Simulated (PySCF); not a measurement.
In(H)3(OMe2) (C2H9InO), SMILES COC.[InH3] (of its parts, which are bonded in the computed structure), neutral, multiplicity 1.

Coordinates come from a B3LYP-D3(BJ)/def2-SVP optimisation. The structure was generated by enumeration; whether it is a known compound was not checked. The def2 effective core potentials stand for the cores of In; spin–orbit coupling is left out.

All values below come from PBE/def2-TZVP (PySCF).

Symmetry labels are those of the subgroup Cs that the program uses (full group Cs).

Computed valence orbital energies around the gap with their symmetry:
| orbital | symmetry | energy (eV) |
|---|---|---|
| HOMO−7 | A' | -12.31 |
| HOMO−6 | A" | -10.32 |
| HOMO−5 | A" | -9.91 |
| HOMO−4 | A' | -9.89 |
| HOMO−3 | A' | -8.62 |
| HOMO−2 | A' | -7.16 |
| HOMO−1 | A" | -6.34 |
| HOMO | A' | -6.22 |
| LUMO | A' | -1.18 |
| LUMO+1 | A' | 0.17 |
| LUMO+2 | A' | 0.42 |
| LUMO+3 | A" | 0.73 |
